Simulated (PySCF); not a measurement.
**Whose spectrum? (non-ionic photoacid generator)**

All values: TDA CAM-B3LYP/def2-SVP, gas phase, PySCF SCF with an in-house response code, fitting set def2-universal-JFIT up to Ne and JKFIT beyond, grid level 1 (kernel 0), vertical, one conformer each, geometries GFN2-xTB; core orbitals frozen in the response, virtual orbitals above 1.5 Eh left out. The lowest 6 singlets were sought, and the brightest is taken among them. The runs took 4 to 70 CPU minutes each on shared server CPUs.

One system has its HOMO at -8.49 eV, its LUMO at 0.33 eV and these singlet states:

```json
{"state": "S1", "eV": "5.40", "f": "0.008"}
{"state": "S2", "eV": "6.16", "f": "0.017"}
{"state": "S3", "eV": "6.88", "f": "0.183"}
{"state": "S4", "eV": "7.06", "f": "0.510"}
{"state": "S5", "eV": "7.17", "f": "0.812"}
{"state": "S6", "eV": "7.43", "f": "0.013"}
```

Question: Which is it?
A. CS(=O)(=O)Oc1cccc(OS(C)(=O)=O)c1OS(C)(=O)=O (C9H12O9S3)
B. O=S(=O)(Oc1cccc(OS(=O)(=O)C2CCCCC2)c1OS(=O)(=O)C1CCCCC1)C1CCCCC1 (C24H36O9S3)
C. O=S(=O)(Oc1cccc(OS(=O)(=O)c2ccccc2)c1OS(=O)(=O)c1ccccc1)c1ccccc1 (C24H18O9S3)
D. Cc1ccc(S(=O)(=O)Oc2cccc(OS(=O)(=O)c3ccc(C)cc3)c2OS(=O)(=O)c2ccc(C)cc2)cc1 (C27H24O9S3)

Answer: A.

Question: How do the candidates compare?

Answer: 
| system | HOMO / eV | LUMO / eV | S1 / eV | f(S1) | brightest state sought / eV |
| --- | --- | --- | --- | --- | --- |
| CS(=O)(=O)Oc1cccc(OS(C)(=O)=O)c1OS(C)(=O)=O | -8.49 | 0.33 | 5.40 | 0.008 | 7.17 |
| Cc1ccc(S(=O)(=O)Oc2cccc(OS(=O)(=O)c3ccc(C)cc3)c2OS(=O)(=O)c2ccc(C)cc2)cc1 | -8.42 | -0.20 | 5.36 | 0.001 | 6.04 |
| O=S(=O)(Oc1cccc(OS(=O)(=O)C2CCCCC2)c1OS(=O)(=O)C1CCCCC1)C1CCCCC1 | -8.46 | 0.35 | 5.35 | 0.001 | 6.79 |
| O=S(=O)(Oc1cccc(OS(=O)(=O)c2ccccc2)c1OS(=O)(=O)c1ccccc1)c1ccccc1 | -8.59 | -0.30 | 5.36 | 0.002 | 5.93 |

Hardware for the timed run behind this: 4 threads of Arm Neoverse N1. The host was shared with other jobs.
